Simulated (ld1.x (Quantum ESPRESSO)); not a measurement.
Scattering properties, TM potential for astatine (At)

At, norm-conserving Troullier–Martins (Kleinman–Bylander form), made with ld1.x (Quantum ESPRESSO) 7.5 (PBE, non-relativistic). Core [Xe] 4f14 5d10, reference 6s2 6p5. Waves: 6p (bound): rc 2.25 bohr; 6d channel at 0.05 Ry: rc 2.40 bohr; 6s (bound): rc 1.50 bohr. Local part: the s channel. Core correction: Bessel-smoothed model core inside 1.45 bohr.

The phase is arctan(r·u′/u) with u = r·R(r), unwrapped; energies in Ry, scanned from -3 to 5 Ry. A pole is an energy at which the radial function vanishes at the test radius. The pseudo phase is shifted by a multiple of π to meet the all-electron one at the reference energy, and phase errors are pseudo minus all-electron; the curves can meet again beyond the range given. Levels narrower than the energy grid can be missing from the lists of poles.

| channel | radius (bohr) | reference energy (Ry) | poles, all-electron | poles, pseudo | unbroken range about the reference energy with phases within 0.05 rad | phase error 1 Ry above the reference energy (rad) |
| --- | --- | --- | --- | --- | --- | --- |
| s | 2.59 | -1.10 | 0.25 | -0.02, 1.25 | below 0.0 | -0.034 |
| p | 2.59 | -0.50 | 1.48 | 1.50 | below 4.3 | +0.000 |
| d | 2.59 | 0.05 | 3.92 | 3.30 | -2.9 to 0.8 | -0.091 |

Phases in the s channel:

```json
{"E (Ry)": "-3.00", "all-electron": "1.226", "pseudo": "1.221"}
{"E (Ry)": "-2.52", "all-electron": "1.131", "pseudo": "1.124"}
{"E (Ry)": "-2.04", "all-electron": "0.913", "pseudo": "0.900"}
{"E (Ry)": "-1.56", "all-electron": "0.162", "pseudo": "0.145"}
{"E (Ry)": "-1.08", "all-electron": "-1.006", "pseudo": "-1.006"}
{"E (Ry)": "-0.60", "all-electron": "-1.371", "pseudo": "-1.380"}
{"E (Ry)": "-0.12", "all-electron": "-1.509", "pseudo": "-1.542"}
{"E (Ry)": "0.36", "all-electron": "-1.585", "pseudo": "-1.772"}
{"E (Ry)": "0.84", "all-electron": "-1.639", "pseudo": "-4.598"}
{"E (Ry)": "1.32", "all-electron": "-1.686", "pseudo": "-4.723"}
{"E (Ry)": "1.80", "all-electron": "-1.733", "pseudo": "-4.777"}
{"E (Ry)": "2.28", "all-electron": "-1.788", "pseudo": "-4.818"}
{"E (Ry)": "2.76", "all-electron": "-1.862", "pseudo": "-4.857"}
{"E (Ry)": "3.24", "all-electron": "-1.982", "pseudo": "-4.902"}
{"E (Ry)": "3.72", "all-electron": "-2.220", "pseudo": "-4.957"}
{"E (Ry)": "4.20", "all-electron": "-2.811", "pseudo": "-5.037"}
{"E (Ry)": "4.68", "all-electron": "-3.740", "pseudo": "-5.170"}
```

The run behind this took 1.9 s of wall time on one thread (processor not recorded).
